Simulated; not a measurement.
Computed with an electronic-structure code on PBE0-D4/def2-TZVP structures; ΔE is electronic, products minus reactants. CCSD(T)/CBS is the MP2 limit (def2-TZVPP, def2-QZVPP) plus CCSD(T) − MP2 in def2-TZVPP, frozen cores. Close contacts that the SMILES don't draw, and that count in the energies: Cl···B 2.13 Å in `BC(C)Cl`.

`BC(C)Cl` + `FC1N[SiH2]1` → `BN1[SiH2]C1F` + `CCCl`  (ligand exchange at a B–C bond)

`BC(C)Cl`:

```xyz
10

B     0.019    0.779    1.225
C    -0.411   -0.264    0.151
C     0.105   -0.257   -1.253
Cl    0.702   -1.237    1.283
H    -0.661    0.951    2.191
H     0.971    1.465    1.000
H    -1.386   -0.735    0.260
H     0.085   -1.246   -1.715
H     1.119    0.142   -1.299
H    -0.542    0.401   -1.843
```

`FC1N[SiH2]1`:

Z-matrix (Å, degrees):
```
C
N 1 1.422
Si 1 1.850 2 61.2
F 1 1.380 2 114.9 3 116.1
H 1 1.091 2 118.4 3 -114.4
H 2 1.006 1 124.7 3 143.5
H 3 1.478 1 123.7 2 97.3
H 3 1.483 1 120.1 2 -105.1
```

`BN1[SiH2]C1F`:

Cartesian coordinates in Å:
```
B -0.275 -1.598 -0.605
N 0.042 -0.322 -0.132
Si 1.079 0.972 0.341
C -0.765 0.821 0.233
F -1.509 0.647 1.370
H 0.616 -2.360 -0.845
H -1.425 -1.892 -0.764
H 1.895 1.626 -0.705
H 1.741 0.876 1.658
H -1.398 1.231 -0.552
```

`CCCl`:

```xyz
8

C     0.314    0.203    0.704
C    -0.352   -0.040   -0.625
Cl    0.084   -1.641   -1.291
H     0.028    1.188    1.083
H     1.401    0.173    0.609
H     0.013   -0.548    1.436
H    -0.049    0.693   -1.372
H    -1.438   -0.029   -0.545
```

| species | MP2/def2-TZVPP energy (Eh) |
| --- | --- |
| `BC(C)Cl` | -564.09134 |
| `FC1N[SiH2]1` | -483.80211 |
| `BN1[SiH2]C1F` | -509.19897 |
| `CCCl` | -538.74007 |

Q: Work out ΔE.

A: ΔE = (-509.19897) + (-538.74007) − (-564.09134) − (-483.80211) = -0.04559 Eh = -119.7 kJ/mol. CCSD(T)/CBS gives -119.7 kJ/mol.

Largest T1 diagnostic among the species: 0.014.

In def2-TZVPP, CCSD(T) changes the Hartree–Fock value by +26.8 kJ/mol (the triples alone add +4.6 kJ/mol) and MP2 changes it by +28.6 kJ/mol. From PBE to PBE0 (25 % exact exchange), in def2-TZVPP and without D4, ΔE moves by −5.0 kJ/mol.

Wall times of runs on species here (8 to 10 atoms): PBE0-D4/def2-TZVPP single point (4 runs), 2 to 6 s each on 2 to 4 threads; MP2/def2-QZVPP single point (4 runs), 12 to 42 s each on 2 to 4 threads; PBE0-D4/def2-TZVP relaxation (4 runs), 12 to 71 s each on 2 to 4 threads; CCSD(T)/def2-TZVPP single point (4 runs), 26 s to 2.7 min each on 2 to 4 threads; PBE0-D4/def2-TZVP vibrational analysis (3 runs), 66 s to 4.3 min each on 2 threads. They ran on Arm Neoverse N1 or Arm Neoverse V1. The hosts were shared, and the program was a development build.
